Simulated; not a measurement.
Geometry (Å), basis def2-TZVPD:
```xyz
4

B      0.61578     0.42488     0.03058
N     -0.49557    -0.32903    -0.02414
H      1.77140     0.01023     0.04351
H     -1.38128     0.16857    -0.02745
```

Output of a run of the program:

```
WARN dft: RAYON_NUM_THREADS=1 ignored (pool sized by the plan → 1); use --threads N
Functional definition: BHLYP
integrals: 0.01 GiB planned
502 factors; their error is unknown
mean field: 0.23 GiB planned
mean field evaluation 1: about -2196.6659 eV, gradient 7.9e0 eV
mean field evaluation 2: about -2196.9922 eV, gradient 5.7e0 eV
mean field evaluation 4: about -2197.1565 eV, gradient 8.7e-1 eV
mean field evaluation 8: about -2197.1672 eV, gradient 6.9e-2 eV
mean field evaluation 16: about -2197.1769 eV, gradient 1.3e-4 eV
mean field -2197.17694525 eV, -80.7447634379 hartree, gradient 4.7e-5 eV, S^2 0.754281; 0 other end points of the search recorded, 0 dependent functions left out
the calculation of the forces begins
reference -2197.17708717 eV, -80.7447686535 hartree; 8, 7 occupied and 84, 85 virtual orbitals, 502 factors
Total energy: -2197.17708717 eV, -80.7447686535 hartree
Atom 0 at     0.615776     0.424877     0.030582 Å, force    -0.283879    -0.693118    -0.032343 eV/Å
Atom 1 at    -0.495572    -0.329026    -0.024139 Å, force     0.083237     0.747067     0.029437 eV/Å
Atom 2 at     1.771402     0.010225     0.043506 Å, force    -0.215423     0.203779     0.002231 eV/Å
Atom 3 at    -1.381275     0.168570    -0.027447 Å, force     0.416065    -0.257728     0.000675 eV/Å
Dipole moment:    -0.275498    -0.207262    -0.014312 e Å
```

Write an input that produces this run.

Several could match; the one computed here: 
Input:
```yaml
crystal:
  periodic: [false, false, false]
  atoms:
    - {symbol: B, position_ang: [0.61577597, 0.42487701, 0.03058209]}
    - {symbol: N, position_ang: [-0.49557235, -0.32902578, -0.02413851]}
    - {symbol: H, position_ang: [1.77140185, 0.01022503, 0.04350638]}
    - {symbol: H, position_ang: [-1.38127524, 0.16857038, -0.02744730]}
basis:
  gaussian:
    orbitals: def2-TZVPD
hamiltonian:
  xc: {name: BHLYP}
total_charge: -1
magnetization: {spin_polarized: true, initial_magnetization: 1}
output: {forces: true}
```
